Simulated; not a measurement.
The mendelevium ion Md82+, 19 electrons, occupied as [Ar] 3d1.

All-electron calculation, scalar-relativistic Kohn-Sham, BLYP, spin-polarised, spherical densities, finite nucleus; open shells are filled with parallel spins first (spin-orbit coupling, left out, can overturn this in heavy ions); Fermi nuclear charge, rms radius 5.89 fm (estimated from 0.836 A^(1/3) + 0.57 fm). Program: a radial shooting solver on a logarithmic mesh with Libxc functionals.

Energy parts (hartree):
total: -26984.1172
kinetic: 34860.5561
electron-nucleus: -63945.1029
Hartree: 2381.8871
exchange-correlation: -281.4575

Orbitals (lengths in bohr, moments of r in powers of bohr):
orbital  occ.  eigenvalue (hartree)       <r^4>
1s up       1             -5649.061   1.169e-07
1s down     1             -5649.057   1.169e-07
2s up       1             -1311.681  0.00001476
2s down     1             -1311.403  0.00001475
2p up       3             -1103.552  0.00001473
2p down     3             -1103.299  0.00001471
3s up       1             -510.4000   0.0004327
3s down     1             -510.0009   0.0004332
3p up       3             -451.4801   0.0005193
3p down     3             -451.1023   0.0005201
3d up       1             -414.7435   0.0003649
3d down     0             -414.2682   0.0003657

The highest occupied level is 3d up at -11285.7 eV. The electron density at the nucleus is 1.487e+07 e/bohr^3 (large components only). For comparison, the ionisation energy in NIST's Atomic Spectra Database is 11560 eV (theoretical). In exact Kohn-Sham theory the highest level is minus the ionisation energy, but local and semilocal functionals leave it too shallow, through self-interaction and a potential that decays too fast; potentials with the right tail come closer. Spin moment in Bohr magnetons: 1. The spin density at the nucleus is -150.8 e/bohr^3 (1s -21.8, 2s -444.4, 3s 315.4). The density falls to 0.001 e/bohr^3 at r = 0.42 bohr. Summed over all electrons, <r^2> = 0.1822 bohr^2, which gives a Langevin (diamagnetic) susceptibility term of -0.144 x 10^-6 cm^3/mol.

The calculation behind this needed 0.14 s on one thread (processor not recorded).
